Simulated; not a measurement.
The vanadium ion V+, configuration [Ar] 3d4. Method: non-relativistic Kohn-Sham, r2SCAN, spin-polarised, spherical densities, point nucleus; open shells are filled with parallel spins first; meta-GGA in the generalised Kohn-Sham scheme; computed with a radial shooting solver on a logarithmic mesh with Libxc functionals.

X-ray form factor f0, the Fourier transform of the density (f0(0) = 22):

| sin(theta)/lambda (1/angstrom) | f0 (electrons) |
|---|---|
| 0.05 | 21.598 |
| 0.1 | 20.513 |
| 0.15 | 19.010 |
| 0.2 | 17.339 |
| 0.25 | 15.671 |
| 0.3 | 14.108 |
| 0.4 | 11.485 |
| 0.5 | 9.597 |
| 0.6 | 8.326 |
| 0.8 | 6.866 |
| 1 | 5.939 |
| 1.25 | 4.890 |
| 1.5 | 3.909 |
| 2 | 2.472 |

The run behind this needed 0.17 s of wall time on one thread (processor not recorded).
